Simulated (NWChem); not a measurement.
|  | SMILES | formula | geometry optimised at |
|---|---|---|---|
| A | [OH][Ti]([OH])([OH])[Cl] | TiH3O3Cl | PBE0/def2-SVP |
| B | FB(F)Cl | BClF2 | B3LYP/6-31G* (spherical d) |
| C | [SiH3]C1=NCC1 | C3H7NSi | PBE0/def2-SVP |
| D | C=CC#C[SiH3] | C4H6Si | PBE0/def2-SVP |

Problem. Rank by dipole moment, lowest first, as NWChem gives it at B3LYP/aug-cc-pVDZ. Flexible species stand in one conformer each, which need not be the lowest.

Solution. B (0.17 D), D (1.00 D), C (2.23 D), A (3.57 D)
